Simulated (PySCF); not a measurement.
## Finite-field polarisability of Nb+ (niobium, charge +1)

[Kr] 4d4, high-spin 5D determinant. Computed with PySCF 2.14 in aug-cc-pVTZ-DK, with the spin-free X2C one-electron Hamiltonian (Gaussian nucleus). Frozen: [Kr]. Energy changes in a uniform field (μhartree):

| axis | F (au) | HF | MP2 | CCSD | CCSD(T) |
| --- | --- | --- | --- | --- | --- |
| x | 0.0031 | -98.658 | -103.043 | -104.839 | -105.431 |
| x | 0.0062 | -397.004 | -416.398 | -423.284 | -425.777 |
| z | 0.0026 | -98.713 | -101.137 | -104.897 | -105.804 |
| z | 0.0052 | -397.822 | -407.216 | -422.974 | -426.700 |

By symmetry the remaining axis equals x.

Question: Derive α along x at CCSD(T) from the two fields.

Answer: With ΔE = −αF²/2 − γF⁴/24, α = −(16 ΔE(F) − ΔE(2F))/(6F²) = 21.87 bohr³.

Question: And the mean polarisability at each level?

Answer: The components xx, yy, zz at CCSD(T) are 21.87, 21.87, 31.22, the third axis being equal by symmetry to one of the two computed. Means: HF 23.37, MP2 24.20, CCSD 24.82, CCSD(T) 24.99 bohr³.
